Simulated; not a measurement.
Species: H4AlSi, SMILES `[AlH-][SiH3]` (charge -1, multiplicity 3).

**Question.** Give a relaxed geometry from B3LYP-D3(BJ)/def2-TZVPD.

**Answer.** This is not unique; one that fits is the end point of this relaxation (other conformers can exist; outside a Z-matrix the atoms follow the SMILES, hydrogens last).
Z-matrix (Å, degrees):
```
Si
H 1 1.5038
H 1 1.5127 2 102.29
H 1 1.5127 2 102.27 3 103.97
Al 1 2.4559 2 111.28 4 128.03
H 5 1.6231 1 119.80 2 179.84
```
